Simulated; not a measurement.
The input (input.yaml):

```yaml
crystal:
  periodic: [false, false, false]
  atoms:
    - { symbol: F, position_ang: [0.251794, 1.978192, 0.581224] }
    - { symbol: C, position_ang: [0.210046, 0.971427, -0.372801] }
    - { symbol: "N", position_ang: [0.682473, -0.267809, 0.177451] }
    - { symbol: Si, position_ang: [-0.904686, -1.386043, 0.10152] }
    - { symbol: S, position_ang: [-1.52219, 0.531001, -0.847291] }
    - { symbol: H, position_ang: [0.788778, 1.347394, -1.246447] }
    - { symbol: H, position_ang: [1.55972, -0.280237, 0.712486] }
    - { symbol: H, position_ang: [0.567548, -1.436648, -0.608194] }
    - { symbol: H, position_ang: [-1.544984, -1.503675, 1.484951] }
basis:
  gaussian: { orbitals: def2-SVP }
hamiltonian:
  xc: pbe
  dispersion: d4
phonons: {}
```

Launched with:

```bash
$ dft run input.yaml --threads 2 --pin off --max-ram 3072MiB --backend cpu --events-out ev --progress --plain --runs-dir out
```

Hardware: 2 threads of AMD EPYC 9R45 96-Core Processor (Zen 5), with other jobs on the host.

**Question.** Roughly how long does this run take, and how much memory?

**Answer.** 23 s, with a peak of 0.15 GiB, for 0 ionic steps.
